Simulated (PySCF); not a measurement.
The PySCF input:
```python
from pyscf import gto, scf, dft

mol = gto.M(
    atom='''
C    -0.013287   -0.006567    0.658005
C     0.013287    0.006567   -0.658005
H    -0.020896    0.901691    1.238223
H    -0.028738   -0.926221    1.219823
H     0.028738    0.926221   -1.219823
H     0.020896   -0.901691   -1.238223
''',
    basis='def2-svp',
    charge=0,
    spin=0,
    verbose=4,
)

mf = dft.RKS(mol)
mf.xc = 'r2scan'
mf.kernel()
```

### Question
Predict the Mulliken (on the basis functions themselves) charges in atom order from R2SCAN/def2-SVP in PySCF.

### Answer
C1 -0.10, C2 -0.10, H3 0.05, H4 0.05, H5 0.05, H6 0.05

### Question
Estimate the HOMO-LUMO gap that R2SCAN/def2-SVP returns for this input.

### Answer
6.49 eV
